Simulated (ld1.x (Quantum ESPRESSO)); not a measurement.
**Which change was made? (Po, ultrasoft)**

ld1.x (Quantum ESPRESSO) 7.5 input, shortened:

```
&input
   title='Po', zed=84., rel=1, dft='PBE', iswitch=3,
   config='[Xe] 4f14 5d10 6s2 6p4'
 /
 &inputp
   pseudotype=3, tm=.true., lloc=-2, rcloc=1.60,
   nlcc=.true., rcore=1.20
 /
4
6S  1  0   2.00   0.00  1.65  2.15  0.0
6S  1  0   0.00  -0.45  1.65  2.15  0.0
6P  2  1   4.00   0.00  1.80  2.40  0.0
6P  2  1   0.00   2.00  1.80  2.40  0.0
 &test
   configts(1)='6s2 6p4'
 /
```

Cutoffs, loose and tight: the cutoffs (Ry, on a coarse ladder) from which the occupation-weighted sum of valence levels, in a spherical-Bessel basis at the reference potential, stays within 10 and 1 mRy of its value at 400 Ry. They do not see the model core or the augmentation charge, which bear on the density cutoff. Test errors are all-electron minus pseudo excitation energies from the reference, over the configurations 6s2 6p3; 6s2 6p2; 6s2 6p1; 6s1 6p4; 6s1 6p5; 6s2 6p3.5; 6s2 6p0; variants that change the core or the reference have their own tests.

The base gives: outcome: generated; cutoff, loose: 6 Ry; cutoff, tight: 12 Ry; bound ghosts: d; largest test error (meV): -484.

(1) After one change the result is: outcome: failed: chargeps: negative rho. Which change was it?
A. local potential all-electron potential smoothed inside 2.15 bohr (lloc = -2)
B. all radii but the core radius scaled by about 1.09 (s 2.34, p 2.62 bohr, rcut 1.80/1.96); local potential all-electron potential smoothed inside 1.74 bohr (lloc = -2)
C. core [Kr] 4d10 4f14, valence charge 24; reference 5s2 5p6 5d10 6s1.75 6p4.25; waves now 5s (bound): rcut 1.05, rcutus 1.45 bohr; 6s (bound): rcut 1.05, rcutus 1.45 bohr; 5p (bound): rcut 1.30, rcutus 1.40 bohr; 6p (bound): rcut 1.30, rcutus 1.40 bohr; 5d (bound): rcut 0.40, rcutus 0.45 bohr; 5d channel at -1.7 Ry: rcut 0.40, rcutus 0.45 bohr; local potential all-electron potential smoothed inside 1.05 bohr (lloc = -2); core correction none

Answers

(1) C. The others give: local potential all-electron potential smoothed inside 2.15 bohr (lloc = -2) → outcome: generated; cutoff, loose: 6 Ry; cutoff, tight: 15 Ry; bound ghosts: none; largest test error (meV): -484 | all radii but the core radius scaled by about 1.09 (s 2.34, p 2.62 bohr, rcut 1.80/1.96); local potential all-electron potential smoothed inside 1.74 bohr (lloc = -2) → outcome: generated; cutoff, loose: 8 Ry; cutoff, tight: 12 Ry; bound ghosts: d; largest test error (meV): -468.

Cost: 4 timed runs behind this (1 unconverged or failed) lasted 0.69 to 1.7 s of wall time each, on one thread (processor not recorded).
